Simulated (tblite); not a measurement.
Task: Write Cartesian coordinates for `C#C[C@@]1(F)CC[SiH2]C1` as optimised with GFN2-xTB.

Result: 
```
atom  x, y, z in Å
C1     3.2289    0.5551   -0.1089
C2     2.0786    0.4414    0.2017
C3     0.6887    0.2916    0.5973
F4     0.5176    0.9027    1.8462
C5    -0.2673    0.9740   -0.3871
C6    -1.7015    0.6275    0.0197
Si7   -1.6188   -1.1671    0.6623
C8     0.2890   -1.1799    0.7373
H9     4.2345    0.6524   -0.3917
H10   -0.0924    2.0516   -0.3858
H11   -0.0469    0.5925   -1.3858
H12   -2.0197    1.2985    0.8176
H13   -2.3818    0.7814   -0.8153
H14   -2.2455   -1.3378    1.9718
H15   -2.1059   -2.1518   -0.3079
H16    0.7255   -1.7398   -0.0895
H17    0.7101   -1.5803    1.6578
```

Orientation and origin are arbitrary. Atoms count from 1 in this order. Of the pairs four or more bonds apart, F4···H12 is among the closest relative to their van der Waals radii: 2.77 Å, 104 % of the sum of Bondi's values. The 5 C–C bonds span 1.197 Å (C1≡C2, drawn triple) to 1.533 Å (C3–C5, drawn single), a spread of 0.336 Å. Si7 (SiH2 silicon) has angles from 93.6° to 113.2°. The 5-membered ring C3–C5–C6–Si7–C8 has internal angles of 93.6° to 108.9°; it is puckered, 0.19 Å rms from its mean plane, widest ring torsion 49°.

Bonds between heavy atoms (Å): C1≡C2 1.197, C2–C3 1.453, C3–F4 1.401, C3–C5 1.533, C5–C6 1.530, C6–Si7 1.908, Si7–C8 1.909, C3–C8 1.531.

Structure optimised with GFN2-xTB, isolated species.

Point group: C1 (no symmetry element, even within 0.4 Å). Its GFN2-xTB frequencies are all real (lowest 67 cm⁻¹). The numbers are those of one conformer (C2–C3–C5–C6 174°, C3–C5–C6–Si7 -36°, C5–C6–Si7–C8 12°, C6–Si7–C8–C3 14°).

The numbers are calculated, not measured.

Wall times with 17 atoms in the input: GFN2-xTB geometry optimisation, 0.58 s; GFN2-xTB harmonic vibrations run, 0.6 s. They ran on one thread of Arm Neoverse V1. The times give a sense of scale, and aren't a controlled comparison. The hosts were shared with other jobs.
